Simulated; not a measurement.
Group exchange: C3H7N + C2H8O2Si2 → C3H9NSi + C2H6O2Si

Species: C3H7N (allylamine) `C=CCN`, singlet; C2H8O2Si2 `O[SiH](O)/C=C/[SiH3]`, singlet; C3H9NSi `C=CCN[SiH3]`, singlet; C2H6O2Si `C=C[SiH](O)O`, singlet. The partners trade H for SiH3: N–H and C–SiH3 bonds give way to N–SiH3 and C–H.

Shapes, held fixed at every level: PBE0-D4/def2-TZVP. Flexible molecules stand in one conformer, not always the lowest. Programs: an electronic-structure code. Electronic energies: no zero-point or thermal term.

```tsv
level	kind	ΔE (kJ/mol)	less CCSD(T)/CBS estimate
HF/def2-TZVPP	Hartree–Fock	-64.6	-7.6
PBE-D4/def2-TZVPP	GGA	-50.9	+6.1
PBE0-D4/def2-TZVPP	global hybrid	-53.6	+3.4
wB97X-V/def2-TZVPP	range-separated hybrid	-57.8	-0.8
B2PLYP/def2-TZVPP	double hybrid	-58.7	-1.7
CCSD(T)/def2-TZVPP	coupled cluster or CI	-57.0	0.0
CCSD/def2-TZVPP	coupled cluster or CI	-58.2	-1.2
CCSD(T)/CBS estimate	coupled cluster or CI	-57.0	0.0
```

The highest level, CCSD(T)/CBS estimate, gives ΔE = -57.0 kJ/mol; the levels span -64.6 to -50.9. The column of differences is taken from that level and isn't an error. No measured value is set beside it here. The CBS estimate extrapolates MP2 from def2-TZVPP and def2-QZVPP and adds CCSD(T) − MP2 in the triple-zeta set, cores frozen.

Time and hardware: 23 of the runs behind this (inputs of 11 to 14 atoms) took 1.9 s to 5.4 min of wall time each (median 11 s), on 2 to 4 threads of AMD EPYC 7R13 or Arm Neoverse V2 (where recorded), plus one NVIDIA H100 GPU for 5 of the runs. Some hosts and some GPUs were shared with other jobs. The program was a development build.
